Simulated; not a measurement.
An input meant for H₂Au₃⁺ (charge 1, singlet; scaled by 0.96).

```yaml
crystal:
  periodic: [false, false, false]
  atoms:
    - {symbol: Au, position_ang: [-0.103337, 0.025366, -0.011589]}
    - {symbol: Au, position_ang: [-0.954306, -1.286977, 1.994748]}
    - {symbol: Au, position_ang: [0.179603, 1.477996, -2.080416]}
    - {symbol: H, position_ang: [0.217812, -0.277667, 1.662346]}
    - {symbol: H, position_ang: [0.660220, 0.061272, -1.565080]}
basis:
  gaussian: {orbitals: def2-mTZVPP, final_grid: {core_spheres: 8, valence_spheres: 7, degree: 23}}
total_charge: 1
hamiltonian: {xc: {name: HF}}
correlation: {active_space: {window: {electrons: 6, orbitals: 2}}}
scf: {lower_state_search: full}
```

```sh
$ dft run in.yaml --threads 2 --pin off --events-out ev --progress --plain --max-ram 4352MiB
```

Output, abridged:

```
Functional definition: HF
1381 factors; integrals over basis functions are off by at most 6.6e-4 eV
mean field evaluation 1: about -11023.7984 eV, gradient 5.0e1 eV
mean field evaluation 2: about -11024.2166 eV, gradient 5.0e1 eV
mean field evaluation 4: about -11028.5905 eV, gradient 2.7e0 eV
mean field evaluation 8: about -11028.6830 eV, gradient 5.7e-1 eV
mean field evaluation 16: about -11028.6851 eV, gradient 4.0e-6 eV
mean field evaluation 32: about -11028.6841 eV, gradient 4.0e-1 eV
mean field evaluation 64: about -11028.6836 eV, gradient 5.0e-1 eV
mean field -11028.68506268 eV, -405.2967005424 hartree, gradient 4.0e-6 eV, S^2 0.000000; 4 other end points of the search recorded, 0 dependent functions left out
reference -11028.68506268 eV, -405.2967005424 hartree; 29, 29 occupied and 89, 89 virtual orbitals, 1381 factors
Error: 6 electrons in 2 orbitals form no window around the highest filled level of the reference
```

**Question.** Something in this input is off. What?

**Answer.** The active space doesn't fit the electrons. The run stopped with an error.

The run behind this (5 atoms in its input) lasted 5.5 s of wall time on 2 threads of Intel Xeon Platinum 8375C. The host was shared, and the program was a development build.
